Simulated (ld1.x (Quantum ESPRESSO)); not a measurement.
Which change was made? (Np, TM)

| Item | Value |
| --- | --- |
| Element | neptunium |
| Generator | ld1.x (Quantum ESPRESSO) 7.5 |
| Type | norm-conserving Troullier–Martins (Kleinman–Bylander form) |
| Functional | Wu–Cohen |
| Relativity | scalar-relativistic |
| Frozen core | [Rn] |
| Valence charge | 7 |
| Reference configuration | 5f4 6d1 7s1 7p1 |
| Partial waves | 7s (bound): rc 2.55 bohr; 7p (bound): rc 3.95 bohr; 6d (bound): rc 2.90 bohr; 5f (bound): rc 1.70 bohr |
| Local potential | all-electron potential smoothed inside 2.15 bohr (lloc = -1) |
| Core correction | none |

Cutoffs, loose and tight: the cutoffs (Ry, on a coarse ladder) from which the occupation-weighted sum of valence levels, in a spherical-Bessel basis at the reference potential, stays within 10 and 1 mRy of its value at 400 Ry. They do not see the model core or the augmentation charge, which bear on the density cutoff. Test errors are all-electron minus pseudo excitation energies from the reference, over the configurations 5f4 6d1 7s2 7p0; 5f4 6d1 7s1 7p0; 5f4 6d1 7s0 7p0; 5f4 6d2 7s1 7p0; 5f4 6d1.5 7s1.5 7p0; 5f4 6d2 7s0 7p0; 5f5 6d0 7s2 7p0; variants that change the core or the reference have their own tests. The largest error is taken over the tests solved by every variant that gives reliable tests at all, those not shown here included: 5f4 6d1 7s0 7p0; 5f4 6d2 7s0 7p0; 5f4 6d2 7s1 7p0.

The base gives: outcome: generated; cutoff, loose: 90 Ry; cutoff, tight: 110 Ry; bound ghosts: s, p; largest test error (meV): -8.2.

**Question.** After one change the result is: outcome: generated; cutoff, loose: 110 Ry; cutoff, tight: 120 Ry; bound ghosts: s, p; largest test error (meV): +14. Which change was it?
A. all radii scaled by about 0.90 (s 2.28, p 3.54, d 2.60, f 1.52 bohr); local potential all-electron potential smoothed inside 1.92 bohr (lloc = -1)
B. all radii scaled by about 0.77 (s 1.96, p 3.04, d 2.22, f 1.30 bohr); local potential all-electron potential smoothed inside 1.66 bohr (lloc = -1)
C. all radii scaled by about 1.32 (s 3.38, p 5.22, d 3.84, f 2.24 bohr); local potential all-electron potential smoothed inside 2.84 bohr (lloc = -1)

**Answer.** A. The others give: all radii scaled by about 0.77 (s 1.96, p 3.04, d 2.22, f 1.30 bohr); local potential all-electron potential smoothed inside 1.66 bohr (lloc = -1) → outcome: generated; cutoff, loose: 140 Ry; cutoff, tight: 260 Ry; bound ghosts: s, p; largest test error (meV): +171 | all radii scaled by about 1.32 (s 3.38, p 5.22, d 3.84, f 2.24 bohr); local potential all-electron potential smoothed inside 2.84 bohr (lloc = -1) → outcome: generated; cutoff, loose: 70 Ry; cutoff, tight: 80 Ry; bound ghosts: s, p; largest test error (meV): -26.

Cost: 4 timed runs behind this needed 2.5 to 4.3 s of wall time each, on one thread (processor not recorded).
